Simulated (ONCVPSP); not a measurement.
# Ba (Z = 56): excitation energies, all-electron against ONCV

barium (Ba), optimised norm-conserving Vanderbilt (ONCV), made with ONCVPSP 4.0.1 (PBEsol, scalar-relativistic). Core [Kr] 4d10, reference 5s2 5p6 5d1 6s1. Waves: 5s+6s: rc 2.90 bohr, ncon 4, nbas 7, qcut 3.3 1/bohr, 2 projectors; 5p: rc 2.80 bohr, ncon 5, nbas 10, qcut 4.8 1/bohr, 2 projectors, debl 0.8 Ha; 5d: rc 4.00 bohr, ncon 4, nbas 9, qcut 4.6 1/bohr, 3 projectors, debl 2.3 Ha. Local part: polynomial inside 2.00 bohr (lpopt 5, dvloc0 6 Ha). Core correction: none.

Energies are relative to the spin-unpolarised reference configuration 5s2 5p6 5d1 6s1; without spin polarisation the order of configurations can differ from experiment. Not all tests gave a result: 1 of 4 tests not solved or not reliable.

```json
{"valence configuration": "5s2 5p6 5d0 6s2", "charge": "0", "ΔE all-electron (eV)": "-1.341", "error AE − PS (meV)": "-2.4"}
{"valence configuration": "5s2 5p6 5d0 6s1", "charge": "+1", "ΔE all-electron (eV)": "4.041", "error AE − PS (meV)": "+0.7"}
{"valence configuration": "5s2 5p6 5d0 6s1.5", "charge": "+0.5", "ΔE all-electron (eV)": "0.806", "error AE − PS (meV)": "-1.0"}
```

Levels in the configuration 5s2 5p6 5d0 6s2:

```
level  all-electron (eV)  pseudo (eV)
   5s            -33.704      -33.649
   5p            -18.741      -18.733
   6s             -3.247       -3.244
```

Cost: the ONCVPSP run behind this took 6.2 s of wall time on one thread (processor not recorded).
